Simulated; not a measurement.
Consider the formal exchange of groups at the Si–N bond: `N[Si](N)(N)Cl` + `C=C` → `C=C[Si](N)(N)Cl` + NH₃.

Isolated molecules relaxed with PBE0-D4/def2-TZVP; ΔE leaves out vibrations. CBS: MP2 limit from def2 TZ/QZ plus the TZ coupled-cluster correction, frozen cores. This one scheme is used for every species. DFT in def2-TZVPP. B3LYP here is the variant with VWN-RPA as its local correlation; programs differ in this. Each species was taken in one conformer, which may not be the lowest.

`N[Si](N)(N)Cl`:

Cartesian coordinates in Å:
```
N 1.536 0.476 -0.285
Si -0.017 0.048 0.258
N -1.191 0.978 -0.546
N -0.289 -1.608 -0.014
Cl -0.154 0.424 2.308
H 2.349 0.379 0.301
H 1.624 1.240 -0.934
H -1.491 1.873 -0.196
H -1.920 0.502 -1.051
H 0.450 -2.160 -0.416
H -0.897 -2.153 0.575
```

`C=C`:

Z-matrix (Å, degrees):
```
C
C 1 1.323
H 1 1.085 2 121.7
H 1 1.085 2 121.7 3 -180.0
H 2 1.085 1 121.7 3 -0.0
H 2 1.085 1 121.7 3 -180.0
```

`C=C[Si](N)(N)Cl`:

Z-matrix (Å, degrees):
```
Si
C 1 1.855
N 1 1.703 2 118.2
N 1 1.700 2 106.7 3 -119.5
Cl 1 2.078 2 106.4 3 116.0
C 2 1.330 1 125.9 3 -117.6
H 2 1.091 1 116.3 3 61.7
H 3 1.006 1 120.8 2 81.9
H 3 1.007 1 120.4 2 -68.0
H 4 1.007 1 120.0 2 -38.2
H 4 1.008 1 119.9 2 176.1
H 6 1.087 2 122.1 1 179.2
H 6 1.086 2 121.4 1 -0.7
```

NH₃:

Cartesian coordinates in Å:
```
N 0.214 -0.145 -0.112
H -0.070 0.625 -0.705
H -0.602 -0.728 0.030
H 0.459 0.248 0.788
```

```
         level  ΔE (kJ/mol)
        PBE-D4         48.0
      B3LYP-D4         55.5
 HF/def2-TZVPP         69.2
MP2/def2-TZVPP         51.4
```

Problem. What does CCSD(T)/CBS give? (Estimate.)

Solution. The calculation gave: +53.0 kJ/mol. The listed levels differ from it by -5.0, 2.5, 16.2, -1.6 kJ/mol.

Largest T1 diagnostic among the species: 0.011.

From PBE to PBE0 (25 % exact exchange), in def2-TZVPP and without D4, ΔE moves by +3.4 kJ/mol. The D4 term adds −5.1 kJ/mol with B3LYP and −3.1 kJ/mol with PBE0; it sums over pairs of atoms, weighted by their polarisabilities, and B3LYP, whose exchange is more repulsive, gets the larger term.

CCSD(T)/CBS has its own doubt, a few kJ/mol and more with outer-core shells, so smaller differences from it don't rank the levels.

Wall times of runs on species here (4 to 13 atoms): PBE0-D4/def2-TZVPP single point (4 runs), 0.46 to 3.2 s each on 2 to 4 threads, plus one NVIDIA H100 GPU for one of the runs; B3LYP-D4/def2-TZVPP single point (4 runs), 0.83 to 4.2 s each on 2 to 4 threads, plus one NVIDIA H100 GPU for one of the runs; CCSD(T)/def2-TZVPP single point (4 runs), 1.6 s to 2.3 min each on 2 to 4 threads, plus one NVIDIA H100 GPU for one of the runs; PBE0-D4/def2-TZVP relaxation (4 runs), 2.4 to 32 s each on 2 to 4 threads, plus one NVIDIA H100 GPU for one of the runs. They ran on AMD EPYC 7R13 or Arm Neoverse V2. The hosts and some GPUs were shared with other jobs. The program was a development build.
